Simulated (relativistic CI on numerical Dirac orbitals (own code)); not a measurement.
One change at a time: Lr⁸³⁺

Base calculation: Dirac-Coulomb-Breit CI, separate exchange-only KLI orbitals for each configuration, QED by a radiative potential, unscaled Slater integrals.

Configurations in the expansion (outside the closed core [Ne]): 3s²3p⁶3d², 3s²3p⁵3d³, 3s3p⁶3d³, 3s²3p⁶3d4s, 3s²3p⁶3d4p, 3s²3p⁶3d4d, 3s²3p⁵3d²4s, 3s²3p⁶3d4f, 3s²3p⁵3d²4p, 3s²3p⁶4s², 3s²3p⁵3d²4d, 3s²3p⁶4s4p, 3s3p⁶3d²4s, 3s²3p⁶3d5s, 3s²3p⁶3d5p, 3s²3p⁶4p4d, 3s3p⁶3d²4p, 3s²3p⁶3d5d, 3s²3p⁶3d5f, 3s²3p⁶3d5g, 3s²3p⁶3d6p, 3s²3p⁶3d6f, 3p⁶3d⁴, 3p⁵3d⁵, 3p⁵3d⁴4s, 3s²3p⁶4s4d, 3s²3p⁵4s²4d, 3s²3p⁶4p², 3s²3p⁵4s4p², 3p⁶3d³4s, 3p⁵3d³4s², 3s3p⁶3d4s², 3s3p⁶4s²4p, 3s3p⁶4s²4d. Double excitations out of closed p, d and f shells are left out; levels of such configurations are missing from the list, as are those of other unlisted configurations, and high levels can miss mixing partners. These lack a partner that the ground configuration has and come out too high: 3s²3p⁵3d²4p, 3s²3p⁵3d²4d.

Variants: (1) P86 correlation estimate; (2) QED terms removed; (3) configuration mixing switched off. Shifts of the energy above 3s²3p⁶3d² ³F2, in eV, for the lowest level and the first level of each name with at least 55 % of one term (blank where a level changes its place among those of its configuration and J or its character, or is not in the variant):

```json
{"Level": "3s²3p⁶3d² ³F2", "Base": "0.00", "Δ(1)": "0.00", "Δ(2)": "0.00", "Δ(3)": "0.00"}
{"Level": "3s²3p⁶3d² ³P0", "Base": "39.49", "Δ(1)": "0.00", "Δ(2)": "0.00", "Δ(3)": "+0.32"}
{"Level": "3s²3p⁶3d² ³F3", "Base": "346.68", "Δ(1)": "0.00", "Δ(2)": "-0.74", "Δ(3)": "-0.20"}
{"Level": "3s²3p⁶3d² ¹G4", "Base": "367.34", "Δ(1)": "0.00", "Δ(2)": "-0.74", "Δ(3)": "-0.12"}
{"Level": "3s²3p⁶3d² ³P1", "Base": "372.27", "Δ(1)": "0.00", "Δ(2)": "-0.74", "Δ(3)": "+0.22"}
{"Level": "3s²3p⁶3d² ³F4", "Base": "705.26", "Δ(1)": "0.00", "Δ(2)": "-1.48", "Δ(3)": "-0.26"}
{"Level": "3s²3p⁶3d² ¹S0", "Base": "757.99", "Δ(1)": "0.00", "Δ(2)": "-1.47", "Δ(3)": "+0.03"}
{"Level": "3s²3p⁵3d³ ³I°7", "Base": "1126.53", "Δ(1)": "+0.49", "Δ(2)": "+2.40", "Δ(3)": "-1.12"}
```

At this charge energies of transitions that change n are usually good to better than 1 %, and those within a shell (Δn = 0) to a few per cent.

Ionisation energy from the two ground configurations alone: base 11911.9 eV. The NIST ASD value (theoretical) is 11910 eV.

LS names give the leading component of a level, which can be under half, so a name can repeat, a term be missing and a line seem to break the LS rules.

Run times: 4 timed runs behind this took 2.2 to 5 s of wall time each, on one thread of Intel Xeon Platinum 8488C (Sapphire Rapids). The hosts were shared with other jobs.
